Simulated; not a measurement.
Ideal-gas functions of AlH$_{5}$O$_{2}$Si (`[OH][AlH][SiH2]O`) at 298.15 K and 1 bar, from a frequency run at PBE0-D4/def2-TZVP.

Molar mass 92.11 g/mol, point group C1 (symmetry number 1), electronic degeneracy 1, moments of inertia 62.211, 227.375, 281.87 u Å². Harmonic wavenumbers (cm⁻¹, unscaled): 55, 74, 140, 244, 308, 360, 434, 511, 593, 686, 713, 820, 841, 862, 900, 933, 1927, 2155, 2199, 3927, 3951.

Use S(trans) = R[1.5 ln M + 2.5 ln T − 1.1517]; rotational temperatures θ = 24.2544 K / I; S(rot) = R[ln(√π/σ · √(T³/θAθBθC)) + 1.5]; for each mode x = 1.438777 ν̃/T, S = R[x/(eˣ − 1) − ln(1 − e⁻ˣ)] and H = RT x/(eˣ − 1); 1 cm⁻¹ = 0.0119627 kJ/mol; R = 8.31446 J/(mol·K).

Q: By hand: the entropy, in J/(mol·K).

A: Translation 165.3. Rotation: θ = 0.3899, 0.1067, 0.086 K, giving 111.7. Vibration, mode by mode: 19.37, 16.92, 11.73, 7.42, 5.74, 4.69, 3.54, 2.64, 1.93, 1.35, 1.22, 0.80, 0.74, 0.68, 0.58, 0.51, 0.01, 0.00, 0.00, 0.00, 0.00, in all 79.9. Electronic 0.0. Sum 356.9 J/(mol·K).

Q: By hand: H − E and G − E in kJ/mol, counted from the electronic energy.

A: Zero-point energy ½ × 22633 × 0.0119627 = 135.4; thermal vibration 12.4; translation, rotation and pV give 4 RT = 9.9. H − E = 157.7 kJ/mol, and G − E = 157.7 − 298.15 × 356.9/1000 = 51.3 kJ/mol.

Vibration gives 22 % of the entropy, 48.0 J/(mol·K) of it from the modes under 150 cm⁻¹: soft modes count most, and the harmonic formula is weakest for them. The sum counts one conformer and one mirror image; others add a mixing term.

Wall-clock times of runs on this molecule (9 atoms): PBE0-D4/def2-TZVP relaxation, 48 s; PBE0-D4/def2-TZVP vibrational analysis, 2 min. They ran on 2 threads of Arm Neoverse V1. The hosts were shared with other jobs. The program was a development build.
